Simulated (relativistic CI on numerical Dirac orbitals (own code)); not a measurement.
Line list: Electric-dipole lines, Rf⁴⁵⁺

Calculated at this level of theory: Dirac-Coulomb-Breit CI, KLI orbitals optimised for each configuration, model QED, unscaled Slater integrals (own radial code, finite nucleus).

Configurations in the expansion (outside the closed core [Ar] 3d10): 4s2 4p6 4d10 4f13, 4s2 4p6 4d9 4f14, 4s2 4p6 4d10 4f12 5s, 4s2 4p6 4d10 4f11 5s2, 4s2 4p6 4d10 4f12 5p, 4s2 4p5 4d10 4f14, 4s2 4p6 4d10 4f11 5s 5p, 4s2 4p6 4d10 4f12 5d, 4s2 4p6 4d9 4f13 5s, 4s2 4p6 4d10 4f11 5p2, 4s2 4p6 4d10 4f11 5s 5d, 4s2 4p6 4d9 4f12 5s2, 4s 4p6 4d10 4f14, 4s2 4p6 4d8 4f14 5s, 4s2 4p6 4d10 4f12 5f, 4s2 4p6 4d10 4f11 5p 5d, 4s2 4p6 4d9 4f12 5s 5p, 4s2 4p6 4d9 4f13 5p, 4s2 4p6 4d10 4f12 6s, 4s2 4p6 4d8 4f14 5p, 4s2 4p6 4d10 4f12 5g, 4s2 4p6 4d10 4f11 5d2, 4s2 4p6 4d9 4f12 5p2, 4s2 4p6 4d8 4f13 5s2, 4s2 4p6 4d10 4f12 6p, 4s2 4p6 4d9 4f13 5d, 4s2 4p5 4d10 4f12 5s2, 4s2 4p6 4d8 4f14 5d, 4s2 4p6 4d10 4f12 6d, 4s2 4p5 4d10 4f13 5s, 4s2 4p5 4d9 4f14 5s, 4s2 4p6 4d10 4f12 7s, 4s2 4p6 4d9 4f13 6s, 4p6 4d10 4f14 5s. Levels of other configurations are missing.

```
λ vac (nm)                               Lower                               Upper   A (s⁻¹)        gf  Branching (%)
    1.5761       4s2 4p6 4d10 4f13 2F°_7/2 [1]   4s2 4p6 4d10 4f12 5d 2F_7/2 [211]  4.64e+12  1.38e+00           85.8
    2.3916       4s2 4p6 4d10 4f13 2F°_5/2 [2]        4s2 4p6 4d9 4f14 2D_3/2 [52]  5.18e+12  1.78e+00          100.0
    2.6662    4s2 4p6 4d10 4f12 5s 2H_11/2 [4]   4s2 4p6 4d9 4f13 5s 2G°_9/2 [246]  6.24e+12  6.65e+00           95.7
    2.6684    4s2 4p6 4d10 4f12 5s 4H_13/2 [3]  4s2 4p6 4d9 4f13 5s 4G°_11/2 [234]  6.11e+12  7.82e+00           93.7
    2.6742     4s2 4p6 4d10 4f12 5s 2F_7/2 [6]   4s2 4p6 4d9 4f13 5s 2D°_5/2 [247]  4.36e+12  2.80e+00           83.8
    2.6752     4s2 4p6 4d10 4f12 5s 4F_9/2 [5]   4s2 4p6 4d9 4f13 5s 4D°_7/2 [238]  4.05e+12  3.48e+00           79.2
    2.7173       4s2 4p6 4d10 4f13 2F°_7/2 [1]        4s2 4p6 4d9 4f14 2D_5/2 [40]  3.50e+12  2.33e+00           96.0
    2.7244    4s2 4p6 4d10 4f12 5s 4H_9/2 [10]   4s2 4p6 4d9 4f13 5s 4G°_7/2 [315]  2.77e+12  2.47e+00           68.5
    2.7269   4s2 4p6 4d10 4f12 5s 4H_11/2 [11]   4s2 4p6 4d9 4f13 5s 2G°_9/2 [313]  2.56e+12  2.86e+00           64.6
    2.7671     4s2 4p6 4d10 4f12 5s 2D_5/2 [7]   4s2 4p6 4d9 4f13 5s 2D°_5/2 [215]  3.30e+12  2.27e+00           90.9
    2.7794     4s2 4p6 4d10 4f12 5s 2F_7/2 [6]   4s2 4p6 4d9 4f13 5s 2F°_7/2 [186]  2.40e+12  2.22e+00           91.5
    2.7814     4s2 4p6 4d10 4f12 5s 4F_9/2 [5]   4s2 4p6 4d9 4f13 5s 4F°_9/2 [183]  2.52e+12  2.93e+00           93.6
    2.7875    4s2 4p6 4d10 4f12 5s 4H_13/2 [3]  4s2 4p6 4d9 4f13 5s 4H°_13/2 [172]  1.09e+12  1.78e+00           91.6
    3.8269  4s2 4p6 4d10 4f12 5p 2I°_13/2 [28]  4s2 4p6 4d10 4f12 5d 2I_13/2 [140]  1.67e+12  5.13e+00           60.0
    3.8322   4s2 4p6 4d10 4f12 5p 2G°_9/2 [30]  4s2 4p6 4d10 4f12 5d 2H_11/2 [143]  2.11e+12  5.58e+00           75.2
    3.8501   4s2 4p6 4d10 4f12 5p 2H°_9/2 [37]  4s2 4p6 4d10 4f12 5d 2I_11/2 [177]  2.39e+12  6.38e+00           86.4
    3.8543  4s2 4p6 4d10 4f12 5p 4I°_11/2 [34]  4s2 4p6 4d10 4f12 5d 4K_13/2 [163]  2.71e+12  8.46e+00           97.6
    3.8588  4s2 4p6 4d10 4f12 5p 2I°_13/2 [28]  4s2 4p6 4d10 4f12 5d 2K_15/2 [136]  2.72e+12  9.73e+00           97.9
    3.8716  4s2 4p6 4d10 4f12 5p 2K°_13/2 [43]  4s2 4p6 4d10 4f12 5d 2L_15/2 [193]  1.99e+12  7.14e+00           90.2
    4.4869   4s2 4p6 4d10 4f12 5s 2I_13/2 [18]  4s2 4p6 4d10 4f12 5p 2I°_13/2 [86]  1.06e+12  4.47e+00           63.4
    4.5029    4s2 4p6 4d10 4f12 5s 4H_13/2 [3]  4s2 4p6 4d10 4f12 5p 4H°_13/2 [58]  1.01e+12  4.28e+00           62.3
    4.5060    4s2 4p6 4d10 4f12 5s 2H_11/2 [4]  4s2 4p6 4d10 4f12 5p 4G°_11/2 [60]  5.37e+11  1.96e+00           33.0
    4.5097     4s2 4p6 4d10 4f12 5s 4F_9/2 [5]  4s2 4p6 4d10 4f12 5p 4G°_11/2 [60]  8.88e+11  3.25e+00           54.5
    4.5136   4s2 4p6 4d10 4f12 5s 2I_11/2 [19]  4s2 4p6 4d10 4f12 5p 2I°_11/2 [84]  1.19e+12  4.35e+00           74.4
    4.5160     4s2 4p6 4d10 4f12 5s 2D_5/2 [7]   4s2 4p6 4d10 4f12 5p 2F°_7/2 [63]  1.45e+12  3.53e+00           88.0
    4.5217    4s2 4p6 4d10 4f12 5s 4H_9/2 [10]  4s2 4p6 4d10 4f12 5p 4H°_11/2 [69]  6.89e+11  2.54e+00           42.8
    4.5240    4s2 4p6 4d10 4f12 5s 4P_5/2 [16]   4s2 4p6 4d10 4f12 5p 4D°_7/2 [83]  1.45e+12  3.56e+00           88.5
    4.5350    4s2 4p6 4d10 4f12 5s 2H_11/2 [4]  4s2 4p6 4d10 4f12 5p 4H°_13/2 [58]  6.07e+11  2.62e+00           37.6
    4.5449     4s2 4p6 4d10 4f12 5s 4F_9/2 [5]   4s2 4p6 4d10 4f12 5p 2G°_9/2 [56]  8.37e+11  2.59e+00           54.0
    4.5505     4s2 4p6 4d10 4f12 5s 2F_7/2 [6]   4s2 4p6 4d10 4f12 5p 2D°_5/2 [59]  1.43e+12  2.67e+00           95.5
    4.5513    4s2 4p6 4d10 4f12 5s 2G_9/2 [13]  4s2 4p6 4d10 4f12 5p 2I°_11/2 [72]  1.18e+12  4.39e+00           73.4
    4.5546    4s2 4p6 4d10 4f12 5s 4H_9/2 [10]   4s2 4p6 4d10 4f12 5p 4G°_9/2 [68]  8.19e+11  2.55e+00           53.6
    4.5599     4s2 4p6 4d10 4f12 5s 2F_7/2 [6]   4s2 4p6 4d10 4f12 5p 2F°_7/2 [57]  1.01e+12  2.51e+00           67.0
    4.5635    4s2 4p6 4d10 4f12 5s 2H_9/2 [23]  4s2 4p6 4d10 4f12 5p 2I°_11/2 [90]  1.59e+12  5.94e+00           99.3
    4.5657     4s2 4p6 4d10 4f12 5s 2F_7/2 [6]   4s2 4p6 4d10 4f12 5p 2G°_9/2 [56]  6.13e+11  1.92e+00           39.6
    4.5658    4s2 4p6 4d10 4f12 5s 4H_13/2 [3]  4s2 4p6 4d10 4f12 5p 4I°_15/2 [53]  1.59e+12  7.94e+00          100.0
    4.5671   4s2 4p6 4d10 4f12 5s 4H_11/2 [11]  4s2 4p6 4d10 4f12 5p 4I°_13/2 [67]  1.58e+12  6.92e+00           99.5
    4.5747    4s2 4p6 4d10 4f12 5s 2H_11/2 [4]  4s2 4p6 4d10 4f12 5p 4G°_11/2 [55]  6.18e+11  2.33e+00           40.4
    4.5781    4s2 4p6 4d10 4f12 5s 2H_11/2 [4]   4s2 4p6 4d10 4f12 5p 2G°_9/2 [54]  1.34e+12  4.22e+00           92.8
    4.5786     4s2 4p6 4d10 4f12 5s 4F_9/2 [5]  4s2 4p6 4d10 4f12 5p 4G°_11/2 [55]  7.19e+11  2.71e+00           47.0
    4.5824    4s2 4p6 4d10 4f12 5s 4H_9/2 [10]   4s2 4p6 4d10 4f12 5p 4G°_7/2 [65]  1.17e+12  2.94e+00           79.9
    4.5871   4s2 4p6 4d10 4f12 5s 2I_13/2 [18]  4s2 4p6 4d10 4f12 5p 2K°_15/2 [80]  1.57e+12  7.92e+00          100.0
    4.5992   4s2 4p6 4d10 4f12 5s 2I_11/2 [19]   4s2 4p6 4d10 4f12 5p 2H°_9/2 [79]  1.36e+12  4.31e+00           94.0
    6.9779  4s2 4p6 4d10 4f12 5p 4I°_15/2 [53]  4s2 4p6 4d10 4f12 5d 4K_17/2 [185]  6.63e+11  8.71e+00           99.8
    12.939    4s2 4p6 4d10 4f12 5s 4H_13/2 [3]  4s2 4p6 4d10 4f12 5p 4G°_11/2 [27]  4.88e+10  1.47e+00           73.9
```

Terms are leading LS components. Brackets give the number of a level in order of energy, since labels repeat. The list gives strong lines, with weight on those to low levels, without lines whose two gauges differ by over a factor of 2.5, among the lowest 400 of 9997 levels, so that lines to higher ones, which can be the strongest, are missing. Levels whose partners in the same complex of configurations lie outside the list can be far off, and so can their lines. Rates are taken at the computed energies, electric ones in the length gauge.

At this charge energies of transitions that change n are usually good to better than 1 %, and those within a shell (Δn = 0) to a few per cent.

(1) From the table, what is the radiative lifetime of 4s2 4p6 4d10 4f12 5p 4H°_13/2?

Answers

(1) The listed rates from this level add up to about 1.61e+12 s⁻¹, 100 % of its decay; with all channels τ = 6.19e-13 s.

LS names give the leading component of a level, which can be under half, so a name can repeat, a term be missing and a line seem to break the LS rules.

Time and hardware: the calculation behind this took 13 s of wall time on one thread (processor not recorded).
